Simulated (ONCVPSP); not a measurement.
**Plane-wave convergence, ONCV potential for Er**

```
Element                 : Er
Generator               : ONCVPSP 4.0.1
Type                    : optimised norm-conserving Vanderbilt (ONCV)
Functional              : PW91
Relativity              : scalar-relativistic
Frozen core             : [Kr]
Valence charge          : 32
Reference configuration : 4d10 4f12 5s2 5p6 6s1 6p1
Partial waves           : 5s+6s: rc 1.85 bohr, ncon 4, nbas 9, qcut 5.9 1/bohr, 2 projectors; 5p+6p: rc 2.60 bohr, ncon 5, nbas 8, qcut 6.4 1/bohr, 2 projectors; 4d: rc 0.80 bohr, ncon 3, nbas 8, qcut 19.4 1/bohr, 2 projectors, debl 2.1 Ha; 4f: rc 1.20 bohr, ncon 3, nbas 7, qcut 14.2 1/bohr, 3 projectors, debl 3 Ha
Local potential         : polynomial inside 0.60 bohr (lpopt 5, dvloc0 2 Ha)
Core correction         : Teter function, fcfact 1.5, rcfact 1.75
```

In the d channel the program set the typed energies aside and used -6.133, 0.250 Ha.

Question: For each optimised wave give the share of its norm inside rc, the residual kinetic energy above qcut (Ha) and the cutoffs (Ha) for errors of 10, 1, 0.1 and 0.01 mHa per electron.

Answer:

```tsv
wave	norm inside rc	residual KE	10 mHa	1 mHa	0.1 mHa	0.01 mHa
5s	0.912	3.4e-05	10.3	13.5	16.3	44.3
6s	0.042	1.5e-05	6.7	12.0	15.2	18.7
5p	0.962	4.3e-08	6.2	8.1	9.6	15.1
6p	0.039	4.7e-08	3.8	6.0	7.7	13.0
4d	0.845	1.3e-07	108.6	131.1	149.7	165.0
d projector 2	0.037	4.1e-08	87.2	114.2	136.3	155.3
4f	0.832	3.4e-05	76.0	85.9	94.8	not reached
f projector 2	0.061	1.7e-05	72.5	84.8	93.9	114.8
f projector 3	0.081	9.4e-05	79.5	91.1	101.4	157.7
```

The occupied waves need 131 Ha and 150 Ha for 1 and 0.1 mHa. Note: ghosts flagged at negative energy: s at -834.6 eV, p at -347.9 eV; GHOST(+) flagged for s at 116.1 eV. A true bound ghost makes a file unfit for plane-wave use. Tests left out (the all-electron energies of this program are off by 10 to 40 meV for near-neutral 4f atoms).

The ONCVPSP run behind this took 8.5 s (wall time) on one thread (processor not recorded).
